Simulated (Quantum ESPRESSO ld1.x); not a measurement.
Species: the tungsten ion W13+. Configuration: [Kr] 4d10 4f13 5s2.

Calculated with ld1.x of Quantum ESPRESSO 7.5: scalar-relativistic Kohn-Sham, LDA (Slater exchange, VWN5 correlation), spin-polarised, spherical densities, point nucleus; open shells are filled with parallel spins first.

Energy parts (hartree):
part                      energy
total                 -16077.903
kinetic                17719.655
electron-nucleus      -39197.033
Hartree                 5703.789
exchange-correlation    -304.314

Orbitals (lengths in bohr, moments of r in powers of bohr; r(90%) holds 90 % of the orbital's charge):
orbital  occ.  eigenvalue (hartree)       <r^4>  r(90%)      <r>      <r^2>
1s up       1              -2561.37   5.825e-07  0.0334  0.01835  0.0004634
1s down     1              -2561.37   5.825e-07  0.0334  0.01835  0.0004634
2s up       1              -449.861  0.00008761   0.120  0.07760   0.007125
2s down     1              -449.860  0.00008760   0.120  0.07760   0.007125
2p up       3              -394.749  0.00006875   0.113  0.06945   0.005893
2p down     3              -394.748  0.00006875   0.113  0.06945   0.005893
3s up       1              -110.676    0.003223   0.295   0.2012    0.04627
3s down     1              -110.652    0.003221   0.295   0.2011    0.04625
3p up       3              -94.3562    0.003464   0.301   0.2014    0.04701
3p down     3              -94.3319    0.003462   0.301   0.2013    0.04699
3d up       5              -75.5631    0.002673   0.283   0.1823    0.03896
3d down     5              -75.5441    0.002671   0.283   0.1823    0.03894
4s up       1              -30.0192     0.07441   0.643   0.4483     0.2268
4s down     1              -29.9768     0.07446   0.643   0.4484     0.2269
4p up       3              -24.6412     0.09798   0.691   0.4757     0.2572
4p down     3              -24.6001     0.09808   0.691   0.4758     0.2573
4d up       5              -17.8186      0.1375   0.755   0.5052     0.2948
4d down     5              -17.7789      0.1378   0.755   0.5054     0.2951
4f up       7              -10.1768      0.2659   0.892   0.5561     0.3715
4f down     6              -10.1375      0.2681   0.894   0.5570     0.3728
5s up       1              -11.1053       1.466    1.35   0.9626      1.031
5s down     1              -11.0854       1.471    1.35   0.9636      1.033

The highest occupied level is 4f down at -275.86 eV. The density falls to 0.001 e/bohr^3 at r = 1.98 bohr. Summed over all electrons, <r^2> = 12.66 bohr^2, which gives a Langevin (diamagnetic) susceptibility term of -10 x 10^-6 cm^3/mol. Spin moment in Bohr magnetons: 1.

Time and hardware: the run behind this took 0.92 s of wall time on one thread (processor not recorded).
